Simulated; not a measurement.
Reactions of `O[Si](O)(O)F`.

Isolated molecules relaxed with PBE0-D4/def2-TZVP; ΔE leaves out vibrations. CCSD(T)/CBS adds triple-zeta CCSD(T) − MP2 to the extrapolated MP2 energy (def2 sets, frozen cores). This one scheme is used for every species. Functionals use def2-TZVPP. One conformer a species, not always the lowest.

```tsv
reaction	CCSD(T)/CBS(def2) (kJ/mol)
`O[Si](O)(O)F` + `N[SiH2]F` → `O[Si](O)(F)N[SiH2]F` + H₂O	34
`O[Si](O)(O)F` + CH₄ → `C[Si](O)(O)F` + H₂O	108
`O[Si](O)(O)F` + `O[SiH2]O` → `O[SiH2]O[Si](O)(O)O` + H–F	15
`O[Si](O)(O)F` + `O[SiH](F)CCl` → `O[Si](O)(F)F` + `O[SiH](O)CCl`	?
`O[Si](O)(O)F` → `OF` + `O[Si]O`	839
`O[Si](O)(O)F` + `F[SiH3]` → `O[Si](O)(F)[SiH2]F` + H₂O	135
`O[Si](O)(O)F` + `B[Si](F)(Cl)O[SiH3]` → `B[Si](O)(O)F` + `O[Si](F)(Cl)O[SiH3]`	11
`O[Si](O)(O)F` + `BO` → `BO[Si](O)(O)O` + H–F	50
`O[Si](O)(O)F` + NH₃ → `N[Si](O)(O)F` + H₂O	?
`O[Si](O)(O)F` + silanol → `O[Si](O)(F)O[SiH3]` + H₂O	?
```

Q: Fill in the missing values. (Estimate.)

A: The calculation gave: `O[Si](O)(O)F` + `O[SiH](F)CCl` → `O[Si](O)(F)F` + `O[SiH](O)CCl`: +5.0 kJ/mol; `O[Si](O)(O)F` + NH₃ → `N[Si](O)(O)F` + H₂O: +41.0 kJ/mol; `O[Si](O)(O)F` + silanol → `O[Si](O)(F)O[SiH3]` + H₂O: -23.2 kJ/mol.

Largest T1 diagnostic: 0.015, for `O[Si]O`.

Wall-clock times of runs on species here: PBE0-D4/def2-TZVP vibrational analysis (20 runs), 0.8 s to 4.1 min each. They ran on 2 to 4 threads of various AMD EPYC, Arm Neoverse and Intel Xeon processors (where recorded), plus one NVIDIA H100 GPU for one of the runs. Some shared hosts and GPUs; development build.
